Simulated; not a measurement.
Values are calculated unless marked as measured or tabulated.
U3+, 89 electrons, occupied as [Rn] 5f2 7p1 (not the ground configuration).

Level of theory: scalar-relativistic Kohn-Sham, BLYP, spin-polarised, spherical densities, finite nucleus; open shells are filled with parallel spins first (spin-orbit coupling, left out, can overturn this in heavy ions); Fermi nuclear charge, rms radius 5.8571 fm (a radial shooting solver on a logarithmic mesh with Libxc functionals).

Energy parts (eV):
| part | energy |
|---|---|
| total | -760854.78 |
| kinetic | 893561.88 |
| electron-nucleus | -1922082.82 |
| Hartree | 280505.30 |
| exchange-correlation | -12839.14 |

Orbitals (lengths in bohr, moments of r in powers of bohr; r(90%) holds 90 % of the orbital's charge):
| orbital | occ. | eigenvalue (eV) | r(90%) | <r^4> |
|---|---|---|---|---|
| 1s up | 1 | -115959.8 | 0.0253 | 1.961e-07 |
| 1s down | 1 | -115959.8 | 0.0253 | 1.961e-07 |
| 2s up | 1 | -21710.02 | 0.0896 | 0.00002685 |
| 2s down | 1 | -21710.01 | 0.0896 | 0.00002685 |
| 2p up | 3 | -18056.70 | 0.0874 | 0.00002440 |
| 2p down | 3 | -18056.69 | 0.0874 | 0.00002440 |
| 3s up | 1 | -5505.056 | 0.217 | 0.0009469 |
| 3s down | 1 | -5504.856 | 0.217 | 0.0009469 |
| 3p up | 3 | -4490.233 | 0.228 | 0.001128 |
| 3p down | 3 | -4490.025 | 0.228 | 0.001128 |
| 3d up | 5 | -3606.102 | 0.214 | 0.0008710 |
| 3d down | 5 | -3605.939 | 0.214 | 0.0008710 |
| 4s up | 1 | -1425.590 | 0.458 | 0.01915 |
| 4s down | 1 | -1425.450 | 0.458 | 0.01916 |
| 4p up | 3 | -1093.846 | 0.498 | 0.02659 |
| 4p down | 3 | -1093.727 | 0.498 | 0.02658 |
| 4d up | 5 | -758.8709 | 0.529 | 0.03346 |
| 4d down | 5 | -758.7414 | 0.529 | 0.03345 |
| 4f up | 7 | -403.8393 | 0.550 | 0.03873 |
| 4f down | 7 | -403.6390 | 0.549 | 0.03867 |
| 5s up | 1 | -340.8885 | 0.941 | 0.3463 |
| 5s down | 1 | -340.2033 | 0.940 | 0.3449 |
| 5p up | 3 | -238.2563 | 1.07 | 0.5701 |
| 5p down | 3 | -237.3492 | 1.07 | 0.5672 |
| 5d up | 5 | -129.8373 | 1.28 | 1.165 |
| 5d down | 5 | -128.6911 | 1.28 | 1.159 |
| 6s up | 1 | -76.9480 | 2.04 | 7.594 |
| 6s down | 1 | -75.7162 | 2.05 | 7.708 |
| 6p up | 3 | -50.9779 | 2.48 | 16.40 |
| 6p down | 3 | -50.0047 | 2.49 | 16.76 |
| 5f up | 2 | -32.5795 | 2.10 | 8.564 |
| 5f down | 0 | -31.3508 | 2.12 | 8.941 |
| 7p up | 1 | -18.4859 | 5.37 | 365.5 |

The highest occupied level is 7p up at -18.486 eV. The configuration is held as typed, so some empty levels lie below it. The spin density at the nucleus is -6.11 e/bohr^3 (1s -0.29, 2s -0.42, 3s -4.19, 4s 4.28, 5s -19.43, 6s 13.95). The electron density at the nucleus is 6.769e+06 e/bohr^3 (large components only). Summed over all electrons, <r^2> = 64.18 bohr^2, which gives a Langevin (diamagnetic) susceptibility term of -50.8 x 10^-6 cm^3/mol.

The calculation behind this took 0.27 s (wall time) on one thread (processor not recorded).
